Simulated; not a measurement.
`CC[O][GeH]([F])[F]` + H₂ → `C[O][GeH]([F])[F]` + CH₄  (hydrogenolysis of a C–C bond)

Gas-phase electronic energies from the program, PBE0-D4/def2-TZVP geometries. CCSD(T)/CBS adds triple-zeta CCSD(T) − MP2 to the extrapolated MP2 energy (def2 sets, frozen cores). This one scheme is used for every species. DFT in def2-TZVPP. B3LYP here is the variant with VWN-RPA as its local correlation; programs differ in this. For Ge outer-core shells are correlated without core-valence functions, which leaves a few kJ/mol of doubt a bond. Scalar relativity is left out up to krypton. Each species was taken in one conformer, which may not be the lowest.

Q: Is it downhill or uphill in electronic energy at CCSD(T)/CBS, and by how much? (Best estimate.)

A: The calculation gave: Downhill: ΔE = -14.4 kcal/mol.

Q: What do these levels give: CAM-B3LYP-D4, ωB97X-V, r2SCAN, PBE0, B3LYP, r2SCAN0, BHLYP, LC-ωPBE, CCSD/def2-TZVPP, SCS-MP2/def2-QZVPP, HF/CBS(def2), CCSD/CBS(def2)? (An estimate is asked.)

A: the program gave: CAM-B3LYP-D4 -15.6, ωB97X-V -14.9, r2SCAN -14.9, PBE0 -15.7, B3LYP -17.0, r2SCAN0 -15.4, BHLYP -17.3, LC-ωPBE -15.9, CCSD/def2-TZVPP -15.4, SCS-MP2/def2-QZVPP -14.7, HF/CBS(def2) -18.5, CCSD/CBS(def2) -15.2 kcal/mol.

Largest T1 diagnostic among the species: 0.012.

The D4 term adds +1.6 kcal/mol with B3LYP and +0.9 kcal/mol with PBE0; it sums over pairs of atoms, weighted by their polarisabilities, and B3LYP, whose exchange is more repulsive, gets the larger term. In def2-TZVPP, CCSD(T) changes the Hartree–Fock value by +4.0 kcal/mol (the triples alone add +0.8 kcal/mol) and MP2 changes it by +4.6 kcal/mol.

Wall-clock times of runs on species here (2 to 12 atoms): PBE0-D4/def2-TZVPP single point (4 runs), 0.05 to 17 s each on 2 to 4 threads, plus one NVIDIA H100 GPU for one of the runs; PBE0-D4/def2-TZVP vibrational analysis (4 runs), 0.15 s to 3.4 min each on 2 to 4 threads, plus one NVIDIA H100 GPU for one of the runs. The processor was Arm Neoverse N1 (where recorded). Some hosts and some GPUs were shared, and the program was a development build.
